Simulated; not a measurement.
`O[SiH2]C[SiH](O)F` + `CO[SiH2]Cl` → `O[SiH2]O[SiH2]Cl` + `CC[SiH](O)F`  (redistribution)

Program: an electronic-structure code. Geometries: PBE0-D4/def2-TZVP. ΔE: electronic, gas phase. CBS: MP2 limit from def2 TZ/QZ plus the TZ coupled-cluster correction, frozen cores. Functionals use def2-TZVPP. B3LYP here is the variant with VWN-RPA as its local correlation; programs differ in this. One conformer a species, not always the lowest.

```csv
level,ΔE (kJ/mol),difference from CCSD(T)/CBS
PBE-D4,-129.8,17.5
r2SCAN-D4,-140.7,6.6
PBE0-D4,-136.5,10.8
B3LYP-D4,-142.2,5.1
ωB97X-V,-140.4,6.9
ωB97M-V,-141.6,5.7
B2PLYP,-146.9,0.4
PBE,-131.1,16.2
B3LYP,-144.3,3.0
HF/def2-TZVPP,-160.9,-13.6
MP2/def2-TZVPP,-149.8,-2.5
SCS-MP2/def2-TZVPP,-150.8,-3.5
HF/def2-QZVPP,-162.8,-15.5
SCS-MP2/def2-QZVPP,-152.8,-5.5
HF/CBS(def2),-163.1,-15.8
CCSD/CBS(def2),-150.5,-3.2
CCSD(T)/CBS,-147.3,0
```

Largest T1 diagnostic among the species: 0.011.

In def2-TZVPP, CCSD(T) changes the Hartree–Fock value by +15.8 kJ/mol (the triples alone add +3.2 kJ/mol) and MP2 changes it by +11.1 kJ/mol. From PBE to PBE0 (25 % exact exchange), in def2-TZVPP and without D4, ΔE moves by −6.4 kJ/mol.

CCSD(T)/CBS has its own doubt, a few kJ/mol and more with outer-core shells, so smaller differences from it don't rank the levels.

Wall times of runs on species here (9 to 13 atoms): PBE-D4/def2-TZVPP single point (4 runs), 2.6 to 4.5 s each on 2 to 4 threads, plus one NVIDIA H100 GPU for one of the runs; PBE0-D4/def2-TZVP vibrational analysis (3 runs), 2 to 2.9 min each on 2 to 4 threads. They ran on AMD EPYC 7R13 or Arm Neoverse V1 (where recorded). Some hosts and some GPUs were shared, and the program was a development build.
